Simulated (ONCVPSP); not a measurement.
## Pseudopotential generation for Fe (Z = 26): ONCV, PBEsol, scalar-relativistic.

The input file (ONCVPSP 4.0.1):

```
# ATOM AND REFERENCE CONFIGURATION
# atsym  z   nc   nv     iexc    psfile
  Fe 26.00    3    3  -116133      upf
#
#   n    l    f
    1    0    2.00
    2    0    2.00
    2    1    6.00
    3    0    2.00
    3    1    6.00
    3    2    5.00
#
# PSEUDOPOTENTIAL AND OPTIMIZATION
# lmax
    2
#
#   l,   rc,      ep,       ncon, nbas, qcut
    0    0.85    0.00    4    9    7.90
    1    1.05    0.00    3    8   14.10
    2    1.25    0.00    3    7   15.00
#
# LOCAL POTENTIAL
# lloc, lpopt,  rc(5),   dvloc0
    4    5    0.70    4.00
#
# VANDERBILT-KLEINMAN-BYLANDER PROJECTORs
# l, nproj, debl
    0    3    0.40
    1    2    3.20
    2    2    3.20
#
# MODEL CORE CHARGE
# icmod, fcfact, rcfact
    0    0.00    0.00
#
# LOG DERIVATIVE ANALYSIS
# epsh1, epsh2, depsh
   -6.00    5.00    0.04
#
# OUTPUT GRID
# rlmax, drl
    6.00    0.01
#
# TEST CONFIGURATIONS
# ncnf
    4
# nvcnf
#   n    l    f
    4
    3    0    2.00
    3    1    6.00
    3    2    6.00
    4    0    2.00
#
    4
    3    0    2.00
    3    1    6.00
    3    2    6.00
    4    0    1.00
#
    3
    3    0    2.00
    3    1    6.00
    3    2    6.00
#
    4
    3    0    2.00
    3    1    5.00
    3    2    6.00
    4    0    2.00
#
```

Command:

```bash
oncvpsp.x < Fe.dat > Fe.out
```

The program printed (shortened: citation, most of the input echo, consistency checks and plot data are left out):

```
ONCVPSP  (Optimized Norm-Conservinng Vanderbilt PSeudopotential)
scalar-relativistic version 4.0.1

#   n    l    f        energy (Ha)
    1    0    2.00    -2.5833564E+02
    2    0    2.00    -3.1492812E+01
    2    1    6.00    -2.7051194E+01
    3    0    2.00    -4.8093265E+00
    3    1    6.00    -3.5572174E+00
    3    2    5.00    -1.5867407E+00

Reference configufation results
  iterations    25
  all-electron total energy (Ha)   -1.26909254D+03

Begin loop to  construct optimized pseudo wave functions
and semi-local pseudopoentials for all angular momenta

WARNING wellstate: negative energy specified for n= 4 l=  0
WARNING scattering state with energy  0.25000000
WARNING will be used for the first projector

   Wellstate for l =  0  n =  6
     eigenvalue =   0.2500
     asymptotic potential =   0.7500
     half-point radius =  4.8472

   Wellstate for l =  0  n =  6
     eigenvalue =   0.6500
     asymptotic potential =   1.1500
     half-point radius =  3.7423

Calculating optimized projector #   1

 for l=   0

    Fraction of norm inside rc  0.609825
    Optimizing pswf for qcut=   7.89 a_B^-1,  ecut=  31.13 Ha
    Residual kinetic energy error=  1.96D-02 Ha

    Energy error per electron        Cutoff
         Ha          eV             Ha
         0.01000     0.27211       51.09
         0.00100     0.02721      288.59
         0.00010     0.00272      342.20
         0.00001     0.00027      459.36

Calculating optimized projector #   2

 for l=   0

    Fraction of norm inside rc  0.013249
    Optimizing pswf for qcut=   7.89 a_B^-1,  ecut=  31.13 Ha
    Residual kinetic energy error=  1.69D-03 Ha

    Energy error per electron        Cutoff
         Ha          eV             Ha
         0.01000     0.27211       19.50
         0.00100     0.02721       34.18
         0.00010     0.00272      104.91
         0.00001     0.00027      287.03

Calculating optimized projector #   3

 for l=   0

    Fraction of norm inside rc  0.013906
    Optimizing pswf for qcut=   7.89 a_B^-1,  ecut=  31.13 Ha
    Residual kinetic energy error=  1.99D-03 Ha

    Energy error per electron        Cutoff
         Ha          eV             Ha
         0.01000     0.27211       20.79
         0.00100     0.02721       35.17
         0.00010     0.00272      109.17
         0.00001     0.00027      279.54

WARNING wellstate: negative energy specified for n= 4 l=  1
WARNING scattering state with energy  0.25000000
WARNING will be used for the first projector

   Wellstate for l =  1  n =  5
     eigenvalue =   0.2500
     asymptotic potential =   0.7500
     half-point radius =  2.3575

Calculating optimized projector #   1

 for l=   1

    Fraction of norm inside rc  0.762237
    Optimizing pswf for qcut=  14.11 a_B^-1,  ecut=  99.58 Ha
    Residual kinetic energy error=  4.40D-08 Ha

    Energy error per electron        Cutoff
         Ha          eV             Ha
         0.01000     0.27211       25.01
         0.00100     0.02721       42.11
         0.00010     0.00272       65.46
         0.00001     0.00027       78.31

Calculating optimized projector #   2

 for l=   1

    Fraction of norm inside rc  0.019888
    Optimizing pswf for qcut=  14.11 a_B^-1,  ecut=  99.58 Ha
    Residual kinetic energy error=  7.80D-09 Ha

    Energy error per electron        Cutoff
         Ha          eV             Ha
         0.01000     0.27211       18.19
         0.00100     0.02721       25.89
         0.00010     0.00272       45.81
         0.00001     0.00027       68.42

   Wellstate for l =  2  n =  6
     eigenvalue =   1.6133
     asymptotic potential =   2.1133
     half-point radius =  3.6695

Calculating optimized projector #   1

 for l=   2

    Fraction of norm inside rc  0.753962
    Optimizing pswf for qcut=  15.01 a_B^-1,  ecut= 112.60 Ha
    Residual kinetic energy error=  5.61D-09 Ha

    Energy error per electron        Cutoff
         Ha          eV             Ha
         0.01000     0.27211       59.29
         0.00100     0.02721       72.25
         0.00010     0.00272       82.94
         0.00001     0.00027       91.90

Calculating optimized projector #   2

 for l=   2

    Fraction of norm inside rc  0.032557
    Optimizing pswf for qcut=  15.01 a_B^-1,  ecut= 112.60 Ha
    Residual kinetic energy error=  8.81D-09 Ha

    Energy error per electron        Cutoff
         Ha          eV             Ha
         0.01000     0.27211       50.53
         0.00100     0.02721       66.75
         0.00010     0.00272       79.84
         0.00001     0.00027       90.53

Construct Vanderbilt / Kleinmman-Bylander projectors

B matrix Hermiticity error, ll=   0
   1   2    4.0449E-04
   1   3    4.5634E-04
   2   3   -6.6923E-06

  Orthonormal projector coefficients -7.2908E+02  2.6244E+01  7.5320E+00

B matrix Hermiticity error, ll=   1
   1   2   -3.0428E-04

  Orthonormal projector coefficients  9.6844E+00  1.4637E+00

B matrix Hermiticity error, ll=   2
   1   2    2.0157E-04

  Orthonormal projector coefficients -7.3959E+00 -2.0676E+00

Pseudoatom total energy -120.682377

Diagnostic tests using Vanderbilt-Kleinman-Bylander pseudopotentials
  1 or more projectors used as specified by nproj input data

   l    rcore       rmatch      e in        delta e   norm test  slope test

   0   0.8546419   0.8805906  -4.8093265  -0.0000871   1.0001936   1.0002529
   0   0.8546419   0.8805906   0.2500000   0.0000027   1.0005903   1.0005903
   0   0.8546419   0.8805906   0.6500000   0.0000060   1.0006157   1.0006157

   1   1.0536915   1.0856839  -3.5572174  -0.0000221   1.0001620   1.0002000
   1   1.0536915   1.0856839   0.2500000   0.0000555   1.0004403   1.0004403

   2   1.2532997   1.2913526  -1.5867407  -0.0000099   1.0001005   1.0001143
   2   1.2532997   1.2913526   1.6132593   0.0000639   1.0002647   1.0002647

 Testing for bound ghosts
   n   l    E NL Schr. Eq   E Basis Diag.   E Cutoff

       0                     -371.461730    611.67  WARNING - GHOST(-)
   1   0       -4.809414       -4.807814    611.67

   2   1       -3.557239       -3.556893    272.70

   3   2       -1.586751       -1.585143    164.41

 Testing for highly-localized positive-energy ghosts
       l    <radius>/rc     E Basis Diag.   E Cutoff

       0        0.837274       25.601808    611.67  WARNING - GHOST(+)

Test configuration 0

   n   l     f        eae           eps        diff
   1   0  2.0000 -258.33564413
   2   0  2.0000  -31.49281204
   2   1  6.0000  -27.05119419
   3   0  2.0000   -4.80932649   -4.80941360   -8.71D-05
   3   1  6.0000   -3.55721742   -3.55723949   -2.21D-05
   3   2  5.0000   -1.58674070   -1.58675056   -9.86D-06

    Total energies and differences
      AE_ref= -1.26909254D+03  AE_tst= -1.26909254D+03  dif=  0.00D+00
      PS_ref= -1.20682377D+02  PS_tst= -1.20682377D+02  dif= -2.84D-14
      PSP excitation error=  2.84D-14

Test configuration 1

   n   l     f        eae           eps        diff
   1   0  2.0000 -256.93999139
   2   0  2.0000  -30.09185367
   2   1  6.0000  -25.65082166
   3   0  2.0000   -3.44584960   -3.44531110    5.39D-04
   3   1  6.0000   -2.20217663   -2.20158989    5.87D-04
   3   2  6.0000   -0.27670153   -0.27704502   -3.43D-04
   4   0  2.0000   -0.19517115   -0.19508514    8.60D-05

    Total energies and differences
      AE_ref= -1.26909254D+03  AE_tst= -1.27126255D+03  dif= -2.17D+00
      PS_ref= -1.20682377D+02  PS_tst= -1.22852646D+02  dif= -2.17D+00
      PSP excitation error=  2.51D-04

Test configuration 2

   n   l     f        eae           eps        diff
   1   0  2.0000 -257.25570167
   2   0  2.0000  -30.40051449
   2   1  6.0000  -25.96007877
   3   0  2.0000   -3.75938055   -3.75869902    6.82D-04
   3   1  6.0000   -2.51620227   -2.51546661    7.36D-04
   3   2  6.0000   -0.58740719   -0.58787419   -4.67D-04
   4   0  1.0000   -0.45300999   -0.45282840    1.82D-04

    Total energies and differences
      AE_ref= -1.26909254D+03  AE_tst= -1.27094116D+03  dif= -1.85D+00
      PS_ref= -1.20682377D+02  PS_tst= -1.22531354D+02  dif= -1.85D+00
      PSP excitation error=  3.49D-04

Test configuration 3

   n   l     f        eae           eps        diff
   1   0  2.0000 -257.62357978
   2   0  2.0000  -30.75760549
   2   1  6.0000  -26.31807394
   3   0  2.0000   -4.12224129   -4.12140114    8.40D-04
   3   1  6.0000   -2.87930493   -2.87840054    9.04D-04
   3   2  6.0000   -0.94389686   -0.94458862   -6.92D-04

    Total energies and differences
      AE_ref= -1.26909254D+03  AE_tst= -1.27034890D+03  dif= -1.26D+00
      PS_ref= -1.20682377D+02  PS_tst= -1.21939293D+02  dif= -1.26D+00
      PSP excitation error=  5.49D-04

Test configuration 4

   n   l     f        eae           eps        diff
   1   0  2.0000 -257.69391413
   2   0  2.0000  -30.75255412
   2   1  6.0000  -26.32205035
   3   0  2.0000   -4.03863599   -4.03895873   -3.23D-04
   3   1  5.0000   -2.78702837   -2.78634465    6.84D-04
   3   2  6.0000   -0.82245129   -0.82388560   -1.43D-03
   4   0  2.0000   -0.52175340   -0.52158333    1.70D-04

    Total energies and differences
      AE_ref= -1.26909254D+03  AE_tst= -1.26877964D+03  dif=  3.13D-01
      PS_ref= -1.20682377D+02  PS_tst= -1.20369689D+02  dif=  3.13D-01
      PSP excitation error=  2.04D-04
```

Note: ghosts flagged at negative energy: s at -10108.0 eV; GHOST(+) flags only above 600 eV. A true bound ghost makes a file unfit for plane-wave use.

The run took about 5.7 s on one core of a shared server CPU.
